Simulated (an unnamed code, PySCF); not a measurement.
Gas-phase reaction R1 → P1, each structure at its B3LYP-D3(BJ)/def2-TZVP stationary point, reached from a drawn start; harmonic modes at that level show minima.
R1, FH7OSiSn (SMILES F.[SiH3][O][SnH3]) (charge 0, multiplicity 1):
```xyz
11

Si    -1.703    -0.359     0.128
O     -0.170     0.094    -0.270
Sn     1.586    -0.051     0.702
H     -2.142     0.325     1.369
H     -2.595     0.011    -0.991
H     -1.768    -1.823     0.359
H      1.182    -0.820     2.172
H      2.557    -1.001    -0.319
H      2.100     1.557     0.892
F      0.712     1.244    -2.377
H      0.240     0.824    -1.664
```
P1, FH7OSiSn (SMILES F[SiH3].[OH][SnH3]) (charge 0, multiplicity 1):
| atom | x (Å) | y (Å) | z (Å) |
|---|---|---|---|
| Si | -1.7343 | -0.2720 | 1.0887 |
| F | -0.2048 | -0.0601 | 1.5722 |
| H | -2.2470 | 0.9566 | 0.4624 |
| H | -1.8303 | -1.4536 | 0.2143 |
| H | -2.4879 | -0.5369 | 2.3376 |
| O | -0.0798 | 0.2720 | -1.1776 |
| Sn | 1.8544 | 0.2758 | -0.6757 |
| H | -0.2399 | -0.0382 | -2.0738 |
| H | 2.7067 | 0.4506 | -2.1563 |
| H | 2.2179 | -1.2179 | 0.0656 |
| H | 2.0449 | 1.6237 | 0.3425 |

P less R. No zero-point or thermal terms; no spin–orbit coupling. One arrangement of each flexible species, with no search for the lowest. No counterpoise correction.

The values were computed with the unnamed code with Gaussian orbitals; PySCF for the D3/D4 terms. No computed number here is a measurement. Elements past Kr take the def2 small-core potentials, without spin–orbit coupling.

Q: One of these levels gives 0.12 kcal/mol for the reaction energy. Name it.
A. PBE0-D4/def2-TZVPPD
B. BLYP/def2-TZVPPD
C. wB97M-V/def2-TZVPPD

A: A, PBE0-D4/def2-TZVPPD. The others give -0.81 (BLYP/def2-TZVPPD), -1.44 (wB97M-V/def2-TZVPPD)
